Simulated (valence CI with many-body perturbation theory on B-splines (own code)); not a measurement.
E1 line list for Ds⁷⁷⁺

Computed by valence CI with perturbative core correlation (CI+MBPT): five valence electrons over a frozen Dirac-Fock core [Ar] 3d10, radial functions for each j: 9 s, 9 p, 8 d, 6 f, 3 g, 1 h, with the one-electron correlation potential Σ1 (screened to all orders), the two-electron term Σ2, the three-electron term Σ3, Breit, model QED; selected single and double excitations, second order for the rest (own B-spline code, finite nucleus).

The last digits are not significant, and no measured levels were compared; by estimate large intervals hold to a few tenths of a per cent, small ones and those within an open d or f shell to about a per cent. Among the levels kept, up to 600 cm⁻¹ of a level comes from second order outside the variational space, and about a tenth of that is noise between levels of different J, which matters for small intervals.

Lines 101 to 150 of 243 in falling wavelength, among levels below 13324 × 10³ cm⁻¹, chosen from the strongest by gf and those to the six lowest levels. Wavelengths and rates use the calculated energies. Electric multipoles are in the length gauge, E1 and E2 with the static RPA response of the core. Weak lines are less certain than strong ones. Lines between different terms over intervals too small for the method are left out, as are lines whose strength nearly cancels. Where a level lies close to another of its J and parity, the split of strength between their lines is uncertain. The highest levels of a list are the least certain.

Levels are named by their leading jj configuration (3d3/2^4 stands for four electrons in 3d with j = 3/2), which in mixed levels can hold well under half, so a name can repeat and another be missing. Letters in brackets count levels of one name in rising energy.

```
λ vac (Å)                               Upper                               Lower   A (s⁻¹)  S (a.u.) with core polarisation  S without
    27.79  (4s^2 4p1/2 4d3/2 4d5/2) J=7/2 [a]      (4s^2 4p1/2 4p3/2 4d3/2) J=7/2  4.86e+11                         4.12e-02   4.28e-02
    27.77  (4s^2 4p1/2 4p3/2 4f5/2) J=5/2 [a]  (4s^2 4p1/2 4p3/2 4d3/2) J=5/2 [b]  9.78e+10                         6.20e-03   6.44e-03
    27.76  (4s^2 4p1/2 4p3/2 4f5/2) J=5/2 [b]  (4s^2 4p1/2 4p3/2 4d3/2) J=3/2 [b]  5.30e+10                         3.36e-03   3.49e-03
    27.71  (4s^2 4p1/2 4p3/2 4d5/2) J=3/2 [a]          (4s^2 4p1/2 4p3/2^2) J=5/2  1.44e+11                         6.05e-03   6.29e-03
    27.65  (4s^2 4p1/2 4p3/2 4f5/2) J=7/2 [b]  (4s^2 4p1/2 4p3/2 4d3/2) J=5/2 [b]  3.10e+10                         2.59e-03   2.70e-03
    27.60  (4s^2 4p1/2 4d3/2 4d5/2) J=5/2 [a]      (4s^2 4p1/2 4p3/2 4d3/2) J=7/2  6.53e+10                         4.07e-03   4.23e-03
    27.56      (4s^2 4p1/2 4d3/2 4d5/2) J=9/2      (4s^2 4p1/2 4p3/2 4d3/2) J=7/2  3.82e+11                         3.95e-02   4.10e-02
    27.50  (4s^2 4p1/2 4p3/2 4d5/2) J=5/2 [a]          (4s^2 4p1/2 4p3/2^2) J=5/2  9.57e+11                         5.90e-02   6.12e-02
    27.49  (4s^2 4p1/2 4p3/2 4f5/2) J=5/2 [b]  (4s^2 4p1/2 4p3/2 4d3/2) J=5/2 [b]  4.68e+11                         2.88e-02   2.98e-02
    27.21  (4s^2 4p1/2 4d3/2 4d5/2) J=7/2 [a]  (4s^2 4p1/2 4p3/2 4d3/2) J=5/2 [a]  5.16e+11                         4.11e-02   4.26e-02
    27.17  (4s^2 4p1/2 4p3/2 4d5/2) J=3/2 [a]          (4s^2 4p1/2 4p3/2^2) J=3/2  1.25e+12                         4.95e-02   5.14e-02
    27.14  (4s^2 4p1/2 4d3/2 4d5/2) J=5/2 [a]  (4s^2 4p1/2 4p3/2 4d3/2) J=3/2 [a]  4.30e+11                         2.54e-02   2.64e-02
    27.13  (4s 4p1/2^2 4p3/2 4d5/2) J=5/2 [a]          (4s 4p1/2^2 4p3/2^2) J=5/2  1.35e+12                         7.97e-02   8.27e-02
    27.11  (4s^2 4p1/2 4p3/2 4f5/2) J=3/2 [b]  (4s^2 4p1/2 4p3/2 4d3/2) J=3/2 [b]  1.00e+12                         3.94e-02   4.09e-02
    27.08      (4s 4p1/2^2 4p3/2 4d5/2) J=1/2          (4s 4p1/2^2 4p3/2^2) J=3/2  1.70e+11                         3.34e-03   3.46e-03
    27.02  (4s^2 4p1/2 4d3/2 4d5/2) J=5/2 [a]  (4s^2 4p1/2 4p3/2 4d3/2) J=5/2 [a]  9.76e+11                         5.70e-02   5.92e-02
    26.99      (4s 4p1/2^2 4p3/2 4d5/2) J=1/2          (4s 4p1/2^2 4p3/2^2) J=1/2  2.04e+12                         3.96e-02   4.11e-02
    26.97  (4s^2 4p1/2 4p3/2 4d5/2) J=5/2 [a]          (4s^2 4p1/2 4p3/2^2) J=3/2  3.58e+11                         2.08e-02   2.16e-02
    26.96          (4s^2 4p1/2^2 4d5/2) J=5/2          (4s^2 4p1/2^2 4p3/2) J=3/2  1.93e+12                         1.12e-01   1.16e-01
    26.92  (4s^2 4p1/2 4p3/2 4d5/2) J=7/2 [a]          (4s^2 4p1/2^2 4f7/2) J=7/2  3.06e+05                         2.35e-08   2.07e-08
    26.87  (4s 4p1/2^2 4p3/2 4d5/2) J=3/2 [b]          (4s 4p1/2^2 4p3/2^2) J=3/2  2.49e+11                         9.52e-03   9.88e-03
    26.83  (4s^2 4p1/2 4p3/2 4d5/2) J=3/2 [b]          (4s^2 4p1/2 4p3/2^2) J=1/2  1.94e+12                         7.39e-02   7.67e-02
    26.82      (4s^2 4p1/2 4p3/2 4f5/2) J=1/2  (4s^2 4p1/2 4p3/2 4d3/2) J=1/2 [b]  9.89e+11                         1.88e-02   1.95e-02
    26.81  (4s^2 4p1/2 4d3/2 4d5/2) J=3/2 [a]  (4s^2 4p1/2 4p3/2 4d3/2) J=1/2 [a]  4.82e+11                         1.83e-02   1.90e-02
    26.80  (4s^2 4p1/2 4d3/2 4d5/2) J=3/2 [a]  (4s^2 4p1/2 4p3/2 4d3/2) J=3/2 [a]  1.30e+12                         4.96e-02   5.15e-02
    26.80  (4s^2 4p1/2 4d3/2 4d5/2) J=5/2 [b]  (4s^2 4p1/2 4p3/2 4d3/2) J=3/2 [b]  2.37e+12                         1.35e-01   1.40e-01
    26.79  (4s 4p1/2^2 4p3/2 4d5/2) J=3/2 [b]          (4s 4p1/2^2 4p3/2^2) J=1/2  1.61e+12                         6.11e-02   6.34e-02
    26.78  (4s^2 4p1/2 4d3/2 4d5/2) J=3/2 [b]  (4s^2 4p1/2 4p3/2 4d3/2) J=1/2 [b]  1.94e+12                         7.35e-02   7.63e-02
    26.75      (4s^2 4p1/2 4p3/2 4f5/2) J=1/2  (4s^2 4p1/2 4p3/2 4d3/2) J=3/2 [b]  2.17e+11                         4.09e-03   4.25e-03
    26.73      (4s^2 4p1/2 4p3/2 4d5/2) J=1/2          (4s^2 4p1/2 4p3/2^2) J=1/2  2.38e+12                         4.49e-02   4.67e-02
    26.69  (4s^2 4p1/2 4d3/2 4d5/2) J=3/2 [a]  (4s^2 4p1/2 4p3/2 4d3/2) J=5/2 [a]  2.45e+11                         9.18e-03   9.54e-03
    26.66  (4s 4p1/2^2 4p3/2 4d5/2) J=7/2 [a]          (4s 4p1/2^2 4p3/2^2) J=5/2  1.88e+12                         1.41e-01   1.46e-01
    26.65      (4s^2 4p1/2 4d3/2 4d5/2) J=1/2  (4s^2 4p1/2 4p3/2 4d3/2) J=1/2 [a]  1.83e+12                         3.41e-02   3.54e-02
    26.64      (4s^2 4p1/2 4d3/2 4d5/2) J=1/2  (4s^2 4p1/2 4p3/2 4d3/2) J=3/2 [a]  4.99e+11                         9.31e-03   9.68e-03
    26.62  (4s 4p1/2^2 4p3/2 4d5/2) J=5/2 [b]          (4s 4p1/2^2 4p3/2^2) J=3/2  3.18e+12                         1.78e-01   1.85e-01
    26.61  (4s^2 4p1/2 4p3/2 4d5/2) J=5/2 [b]          (4s^2 4p1/2 4p3/2^2) J=5/2  6.06e+11                         3.39e-02   3.52e-02
    26.49  (4s 4p1/2^2 4p3/2 4d5/2) J=3/2 [a]          (4s 4p1/2^2 4p3/2^2) J=5/2  2.85e+11                         1.05e-02   1.09e-02
    26.46  (4s^2 4p1/2 4d3/2 4d5/2) J=3/2 [b]  (4s^2 4p1/2 4p3/2 4d3/2) J=5/2 [b]  8.11e+10                         2.97e-03   3.08e-03
    26.41  (4s^2 4p1/2 4p3/2 4d5/2) J=7/2 [b]          (4s^2 4p1/2 4p3/2^2) J=5/2  3.38e+12                         2.46e-01   2.56e-01
    26.34      (4s^2 4p1/2 4p3/2 4d5/2) J=9/2          (4s^2 4p1/2^2 4f7/2) J=7/2  6.89e+08                         6.22e-05   6.51e-05
    26.16  (4s^2 4p1/2 4p3/2 4d5/2) J=3/2 [b]          (4s^2 4p1/2 4p3/2^2) J=5/2  2.54e+11                         8.99e-03   9.34e-03
    26.12  (4s^2 4p1/2 4p3/2 4f5/2) J=7/2 [b]      (4s^2 4p1/2 4p3/2 4d3/2) J=7/2  9.93e+10                         6.98e-03   7.24e-03
    26.12  (4s^2 4p1/2 4p3/2 4d5/2) J=5/2 [b]          (4s^2 4p1/2 4p3/2^2) J=3/2  3.42e+12                         1.80e-01   1.87e-01
    26.05  (4s 4p1/2^2 4p3/2 4d5/2) J=7/2 [b]          (4s 4p1/2^2 4p3/2^2) J=5/2  1.33e+12                         9.30e-02   9.65e-02
    26.00  (4s^2 4p1/2 4p3/2 4d5/2) J=5/2 [a]          (4s^2 4p1/2^2 4f7/2) J=7/2  1.68e+07                         8.77e-07   9.04e-07
    25.98  (4s^2 4p1/2 4d3/2 4d5/2) J=7/2 [b]  (4s^2 4p1/2 4p3/2 4d3/2) J=5/2 [b]  3.28e+12                         2.27e-01   2.36e-01
    25.88          (4s^2 4p1/2^2 4f5/2) J=5/2          (4s^2 4p1/2^2 4d3/2) J=3/2  1.47e+12                         7.55e-02   7.84e-02
    25.81  (4s^2 4p1/2 4p3/2 4f5/2) J=5/2 [a]  (4s^2 4p1/2 4p3/2 4d3/2) J=3/2 [a]  1.88e+12                         9.55e-02   9.92e-02
    25.71  (4s^2 4p1/2 4p3/2 4f5/2) J=7/2 [a]  (4s^2 4p1/2 4p3/2 4d3/2) J=5/2 [a]  2.37e+12                         1.59e-01   1.65e-01
    25.68  (4s^2 4p1/2 4p3/2 4f5/2) J=3/2 [a]  (4s^2 4p1/2 4p3/2 4d3/2) J=1/2 [a]  1.39e+12                         4.65e-02   4.83e-02
```

Run time: the calculation behind this took 4.2 min of wall time on one thread of Arm Neoverse V1. The host was shared with other jobs, which can slow a run.
